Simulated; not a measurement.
```yaml
crystal:
  periodic: [false, false, false]
  atoms:
    - {symbol: C, position_ang: [-1.857194, 0.729546, -0.213603]}
    - {symbol: B, position_ang: [-0.371557, 0.315201, -0.458194]}
    - {symbol: O, position_ang: [0.210528, 0.605137, -1.647858]}
    - {symbol: Si, position_ang: [0.859002, -0.648596, 0.845156]}
    - {symbol: O, position_ang: [2.247651, -0.745426, -0.077797]}
    - {symbol: H, position_ang: [-1.930401, 1.397890, 0.651927]}
    - {symbol: H, position_ang: [-2.305896, 1.227333, -1.076313]}
    - {symbol: H, position_ang: [-2.465347, -0.145553, 0.041382]}
    - {symbol: H, position_ang: [1.127968, 0.304960, -1.687358]}
    - {symbol: D, position_ang: [0.406064, -2.014455, 1.249487]}
    - {symbol: H, position_ang: [1.130212, 0.084543, 2.119158]}
    - {symbol: H, position_ang: [3.025971, -1.165680, 0.288013]}
basis:
  gaussian: {orbitals: "6-31++G**", nuclear_model: gaussian}
hamiltonian: {xc: {name: B97M-V}}
accuracy: high
scf: {lower_state_search: full}
```

```sh
$ dft run in.yaml --threads 4 --pin off --events-out ev --progress --plain --max-ram 10444MiB
```

It prints (some lines left out):

```
Error: YAML parse error: error: line 13 column 16: `D` is not an element symbol (H … Og, case-exact)
11 |     - {symbol: H, position_ang: [-2.465347, -0.145553, 0.041382]}
12 |     - {symbol: H, position_ang: [1.127968, 0.304960, -1.687358]}
13 |     - {symbol: D, position_ang: [0.406064, -2.014455, 1.249487]}
14 |     - {symbol: H, position_ang: [1.130212, 0.084543, 2.119158]}
15 |     - {symbol: H, position_ang: [3.025971, -1.165680, 0.288013]}
```

**Question.** Something in this input is off. What?

**Answer.** An element symbol is wrong. The program refused the input.
